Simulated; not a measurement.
Geometry (Å), basis def2-TZVP:
```xyz
2

Be     0.00000     0.00000    -1.30999
Be     0.00000     0.00000     1.30999
```

Output of a run of the program:

```
Functional definition: wB97X-V
integrals: 0.01 GiB planned
282 factors; their error is unknown
integrals: 0.05 GiB planned
144 factors; integrals over basis functions are off by at most 2.6e-5 eV
mean field: 0.09 GiB planned
mean field evaluation 1: about -797.8902 eV, gradient 2.7e0 eV
mean field evaluation 2: about -797.9706 eV, gradient 1.0e0 eV
mean field evaluation 4: about -797.9811 eV, gradient 6.9e-2 eV
mean field evaluation 8: about -797.9777 eV, gradient 2.2e-3 eV
mean field -797.97767436 eV, -29.3251386440 hartree, gradient 2.2e-5 eV, S^2 0.000000; 0 other end points of the search recorded, 0 dependent functions left out
the calculation of the forces begins
reference -797.97767249 eV, -29.3251385754 hartree; 4, 4 occupied and 34, 34 virtual orbitals, 282 factors
relax step   1: F+E_penalty+E_count = -797.97767436 eV  Δ(F+E_penalty+E_count) = +0.000e0 eV  max|allowed force component| = 1.462e-1 eV/Å  Δτ_max = 0.0000 Å  (22 SCF iters, accepted)
these checks for a lower state are left out or cut short: starts, cluster_reference, orbital_swaps, neighbouring_geometries, increment
integrals: 0.01 GiB planned
282 factors; their error is unknown
integrals: 0.05 GiB planned
144 factors; integrals over basis functions are off by at most 2.6e-5 eV
mean field: 0.09 GiB planned
mean field evaluation 16: about -797.9847 eV, gradient 1.2e-5 eV
mean field -797.98468207 eV, -29.3253961728 hartree, gradient 1.5e-5 eV, S^2 0.000000; 0 other end points of the search recorded, 0 dependent functions left out
the calculation of the forces begins
reference -797.98468019 eV, -29.3253961037 hartree; 4, 4 occupied and 34, 34 virtual orbitals, 282 factors
relax step   2: F+E_penalty+E_count = -797.98468207 eV  Δ(F+E_penalty+E_count) = -7.008e-3 eV  max|allowed force component| = 1.003e-1 eV/Å  Δτ_max = 0.0287 Å  (26 SCF iters, accepted)
these checks for a lower state are left out or cut short: starts, cluster_reference, orbital_swaps, neighbouring_geometries, increment
integrals: 0.01 GiB planned
282 factors; their error is unknown
integrals: 0.05 GiB planned
144 factors; integrals over basis functions are off by at most 2.7e-5 eV
mean field: 0.09 GiB planned
mean field -797.99375721 eV, -29.3257296780 hartree, gradient 8.5e-6 eV, S^2 0.000000; 0 other end points of the search recorded, 0 dependent functions left out
the calculation of the forces begins
reference -797.99375530 eV, -29.3257296078 hartree; 4, 4 occupied and 34, 34 virtual orbitals, 282 factors
relax step   3: F+E_penalty+E_count = -797.99375721 eV  Δ(F+E_penalty+E_count) = -9.075e-3 eV  max|allowed force component| = 2.315e-2 eV/Å  Δτ_max = 0.0803 Å  (27 SCF iters, accepted)
these checks for a lower state are left out or cut short: starts, cluster_reference, orbital_swaps, neighbouring_geometries, increment
integrals: 0.01 GiB planned
282 factors; their error is unknown
integrals: 0.05 GiB planned
144 factors; integrals over basis functions are off by at most 2.7e-5 eV
mean field: 0.09 GiB planned
mean field evaluation 32: about -797.9948 eV, gradient 1.2e-5 eV
mean field -797.99477574 eV, -29.3257671082 hartree, gradient 2.6e-5 eV, S^2 0.000000; 0 other end points of the search recorded, 0 dependent functions left out
the calculation of the forces begins
reference -797.99477381 eV, -29.3257670373 hartree; 4, 4 occupied and 34, 34 virtual orbitals, 282 factors
relax step   4: F+E_penalty+E_count = -797.99477574 eV  Δ(F+E_penalty+E_count) = -1.019e-3 eV  max|allowed force component| = 2.007e-3 eV/Å  Δτ_max = 0.0435 Å  (25 SCF iters, accepted)
these checks for a lower state are left out or cut short: starts, cluster_reference, orbital_swaps, neighbouring_geometries, increment
integrals: 0.01 GiB planned
282 factors; their error is unknown
integrals: 0.05 GiB planned
144 factors; integrals over basis functions are off by at most 2.7e-5 eV
mean field: 0.09 GiB planned
mean field -797.99478600 eV, -29.3257674850 hartree, gradient 8.9e-6 eV, S^2 0.000000; 0 other end points of the search recorded, 0 dependent functions left out
the calculation of the forces begins
reference -797.99478407 eV, -29.3257674141 hartree; 4, 4 occupied and 34, 34 virtual orbitals, 282 factors
relax step   5: F+E_penalty+E_count = -797.99478600 eV  Δ(F+E_penalty+E_count) = -1.026e-5 eV  max|allowed force component| = 4.920e-4 eV/Å  Δτ_max = 0.0041 Å  (22 SCF iters, accepted)
integrals: 0.01 GiB planned
282 factors; their error is unknown
integrals: 0.05 GiB planned
144 factors; integrals over basis functions are off by at most 2.7e-5 eV
mean field: 0.09 GiB planned
mean field -797.99478600 eV, -29.3257674850 hartree, gradient 1.1e-5 eV, S^2 0.000000; 1 other end points of the search recorded, 0 dependent functions left out
the calculation of the forces begins
reference -797.99478407 eV, -29.3257674141 hartree; 4, 4 occupied and 34, 34 virtual orbitals, 282 factors
Total energy: -797.99478407 eV, -29.3257674141 hartree
Atom 0 at    -0.000000    -0.000000    -1.466549 Å, force    -0.000000    -0.000000    -0.000492 eV/Å
Atom 1 at     0.000000     0.000000     1.466549 Å, force     0.000000    -0.000000     0.000492 eV/Å
Dipole moment:    -0.000000     0.000000     0.000000 e Å
```

### Question
Write an input that produces this run.

### Answer
This is not unique; one that fits is 
Input:
```yaml
crystal:
  periodic: [false, false, false]
  atoms:
    - {symbol: Be, position_ang: [-0.00000000, -0.00000000, -1.30998949]}
    - {symbol: Be, position_ang: [0.00000000, 0.00000000, 1.30998949]}
basis:
  gaussian:
    orbitals: def2-TZVP
hamiltonian:
  xc: {name: wB97X-V}
relax: {f_tol: 0.003, max_steps: 100}
```
